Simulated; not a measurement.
Consider the redistribution: `[F][GeH]1[CH2][O]1` + `[O]=[W]([OH])([F])([Cl])[Cl]` → `[OH][GeH]1[CH2][O]1` + `[O]=[W]([F])([F])([Cl])[Cl]`.

Calculated with an electronic-structure code (gas phase, PBE0-D4/def2-TZVP geometries, no zero-point term in ΔE). CBS: MP2 limit from def2 TZ/QZ plus the TZ coupled-cluster correction, frozen cores. DFT in def2-TZVPP. B3LYP here is the variant with VWN-RPA as its local correlation; programs differ in this. HSE06 is defined as in plane-wave codes. def2 core potentials past Kr. For Ge, W outer-core shells are correlated without core-valence functions, which leaves a few kJ/mol of doubt a bond. Scalar relativity is left out up to krypton. One conformer a species, not always the lowest.

**Question.** Is it downhill or uphill in electronic energy at CCSD(T)/CBS, and by how much? (An estimate is asked.)

**Answer.** Computed: Uphill: ΔE = +0.04 eV.

**Question.** What do these levels give: LDA (SPW92), r2SCAN-D4, HSE06-D4, BHLYP-D4, CAM-B3LYP-D4, ωB97X-V, B2PLYP, B3LYP, CAM-B3LYP, LC-ωPBE, HF/def2-QZVPP, MP2/CBS(def2)? (An estimate is asked.)

**Answer.** The program gave: LDA (SPW92) 0.00, r2SCAN-D4 0.00, HSE06-D4 0.02, BHLYP-D4 0.05, CAM-B3LYP-D4 0.03, ωB97X-V 0.01, B2PLYP 0.02, B3LYP 0.01, CAM-B3LYP 0.02, LC-ωPBE 0.00, HF/def2-QZVPP 0.08, MP2/CBS(def2) 0.04 eV.

**Question.** What do rigid-rotor, harmonic-oscillator terms from PBE0-D4/def2-TZVP frequencies (298.15 K, 1 bar) make of the CCSD(T)/CBS value? (Estimate.)

**Answer.** The calculation gave: ΔZPE = +0.02 eV, ΔH = +0.05 eV, ΔS = -1 J/(mol·K), ΔG = +0.05 eV.

Largest T1 diagnostic among the species: 0.021, so the coupled-cluster value is less sure than usual.

Leaving LDA and LC-ωPBE aside and taking each functional with its dispersion term where it has one, the values, not all of them listed here, spread over 0.06 eV, from PBE-D4 to BHLYP-D4. In def2-TZVPP, CCSD(T) changes the Hartree–Fock value by −0.04 eV (the triples alone add −0.01 eV) and MP2 changes it by −0.04 eV.

Wall times of runs on species here (6 to 8 atoms): PBE-D4/def2-TZVPP single point (4 runs), 2.5 to 3.1 s each; PBE0-D4/def2-TZVPP single point (4 runs), 3.1 to 3.9 s each; CAM-B3LYP-D4/def2-TZVPP single point (4 runs), 3.3 to 4.6 s each; wB97X-V/def2-TZVPP single point (4 runs), 8 to 11 s each; PBE0-D4/def2-TZVP relaxation (4 runs), 30 s to 2 min each; CCSD(T)/def2-TZVPP single point (4 runs), 94 s to 7.6 min each. They ran on 2 to 4 threads of Arm Neoverse V1 or Arm Neoverse V2. The hosts were shared with other jobs. The program was a development build.
